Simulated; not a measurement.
`F[SiH2]C[SiH2]F` + `[SiH3]N[SiH3]` → `F[SiH2]N([SiH3])[SiH3]` + `C[SiH2]F` at 700 K and 1 bar (ligand exchange at the Si–C bond).

Gas-phase electronic energies from the program, PBE0-D4/def2-TZVP geometries. CBS: MP2 limit from def2 TZ/QZ plus the TZ coupled-cluster correction, frozen cores. This one scheme is used for every species. One conformer a species, not always the lowest.

```json
{"species": "`F[SiH2]C[SiH2]F`", "CCSD(T)/CBS energy (Eh)": "-819.54869", "H − E (kJ/mol)": "261.4", "S (J/(mol·K))": "492.3"}
{"species": "`[SiH3]N[SiH3]`", "CCSD(T)/CBS energy (Eh)": "-637.10515", "H − E (kJ/mol)": "245.5", "S (J/(mol·K))": "444.4"}
{"species": "`F[SiH2]N([SiH3])[SiH3]`", "CCSD(T)/CBS energy (Eh)": "-1026.67748", "H − E (kJ/mol)": "304.1", "S (J/(mol·K))": "548.1"}
{"species": "`C[SiH2]F`", "CCSD(T)/CBS energy (Eh)": "-430.00374", "H − E (kJ/mol)": "203.1", "S (J/(mol·K))": "369.0"}
```

H − E and S are ideal-gas, rigid-rotor, harmonic terms from PBE0-D4/def2-TZVP, for one conformer and one mirror image of each species. 1 Eh = 2625.50 kJ/mol, R = 8.31446 J/(mol·K).

Question: By hand: ΔE, ΔH, ΔS and ΔG.

Answer: ΔE = (-1026.67748) + (-430.00374) − (-819.54869) − (-637.10515) = -0.02738 Eh = -71.9 kJ/mol. Δ(H − E) = 304.1 + 203.1 − 261.4 − 245.5 = 0.3, so ΔH = -71.6 kJ/mol. ΔS = 548.1 + 369.0 − 492.3 − 444.4 = -19.6 J/(mol·K). ΔG = -71.6 − 700 × (-19.6)/1000 = -57.9 kJ/mol.

Question: By hand: the equilibrium constant, and the temperature at which ΔG would vanish if ΔH and ΔS stayed fixed.

Answer: log₁₀ K = −ΔG/(RT ln 10) = 4.3. ΔG = 0 at ΔH/ΔS = 3653 K, far beyond where these terms or the molecules hold.

ΔH outweighs TΔS. A doubt of 5 kJ/mol in ΔE shifts log₁₀ K by 0.4 here. Other conformers and mirror images would add mixing entropy, several J/(mol·K) or more a flexible species. Modes under 60 cm⁻¹, often nearly free rotors, make the harmonic entropy too high. These are equilibria of isolated gas molecules and say nothing of rates. Largest T1 diagnostic: 0.012 (customary marks: 0.02 for closed shells, 0.045 for open ones).

Wall times of runs on species here (8 to 13 atoms): PBE0-D4/def2-TZVP relaxation (4 runs), 10 s to 2.8 min each; PBE0-D4/def2-TZVP vibrational analysis (4 runs), 59 s to 3.6 min each. They ran on 2 to 4 threads of various AMD EPYC and Arm Neoverse processors (where recorded). Some hosts were shared, so the times are rough. The program was a development build.
